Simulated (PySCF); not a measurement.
ZnBH3SO3

The system: ZnBH3SO3, a small molecule; neutral, singlet. The structure, one conformer, was relaxed in the gas phase by PBE0-D3(BJ)/def2-SVP. No frequency run checks that it is a minimum.

SMILES: OB(O)[O][Zn][SH]

```xyz
9

S    -2.211   -0.063    2.672
Zn   -1.141    0.364    0.832
O    -0.551    1.050   -0.784
B     0.519    0.278   -0.989
O     1.373    0.296   -2.051
O     0.756   -0.659    0.037
H    -1.329   -1.023    3.033
H     1.104    0.965   -2.689
H     1.522   -1.230   -0.071
```
Atoms count from 1 in this order.

Shieldings: GIAO PBE0/pcSseg-2. Shifts are against computed references at the same level: H TMS (σ 31.24 ppm). Core levels by delta-SCF with SCAN, pcX-2 on the ionised atom and pcseg-1 elsewhere, spin-free X2C (2p3/2 is the spin-free 2p value less a third of a first-order spin-orbit splitting); from the vacuum level, for chosen atoms.

Q: Give the shieldings and core levels atom by atom.

A: 
```json
{"atoms": "S1", "bonded to": "1 Zn + 1 H", "σ (ppm)": "817.0", "δ (ppm)": "-", "core level (eV)": "2p3/2 169.06"}
{"atoms": "Zn2", "bonded to": "1 O + 1 S", "σ (ppm)": "1679.2", "δ (ppm)": "-", "core level (eV)": "-"}
{"atoms": "O3", "bonded to": "1 B + 1 Zn", "σ (ppm)": "213.7", "δ (ppm)": "-", "core level (eV)": "1s 537.25"}
{"atoms": "B4", "bonded to": "3 O", "σ (ppm)": "79.6", "δ (ppm)": "-", "core level (eV)": "1s 198.04"}
{"atoms": "O5", "bonded to": "1 B + 1 H", "σ (ppm)": "254.5", "δ (ppm)": "-", "core level (eV)": "1s 539.25"}
{"atoms": "O6", "bonded to": "1 B + 1 H", "σ (ppm)": "249.9", "δ (ppm)": "-", "core level (eV)": "1s 539.52"}
{"atoms": "H7", "bonded to": "1 S", "σ (ppm)": "31.77", "δ (ppm)": "-0.52", "core level (eV)": "-"}
{"atoms": "H8", "bonded to": "1 O", "σ (ppm)": "28.35", "δ (ppm)": "2.90", "core level (eV)": "-"}
{"atoms": "H9", "bonded to": "1 O", "σ (ppm)": "28.04", "δ (ppm)": "3.20", "core level (eV)": "-"}
```

Values are those of this one static structure; atoms that internal rotation interchanges would show their mean in an NMR spectrum.

Q: Which of O3, O5, O6 holds its core electrons tightest, and by how much against the loosest?

A: O6 (bonded to 1 B + 1 H), by 2.26 eV over O3 (bonded to 1 B + 1 Zn).

Q: By CAM-B3LYP/def2-SVPD (TDDFT singlets, Tamm-Dancoff triplets, ionisation by delta-SCF), where does absorption start, and what does vertical ionisation take?

A: The lowest singlet lies at 5.23 eV (f 0.041), the strongest of the first 6 at 7.21 eV (f 0.441), the lowest triplet at 4.85 eV; vertical ionisation takes 9.75 eV.

Timing: 3 timed runs behind this (inputs of 9 atoms) took 30 to 68 s of wall time each, on one thread of Arm Neoverse V1. Of these: PBE0/pcSseg-2 NMR shielding, 60 s; TDDFT CAM-B3LYP/def2-SVPD, 68 s. The times give a sense of scale, and aren't a controlled comparison. The hosts were shared with other jobs, which can slow a run.
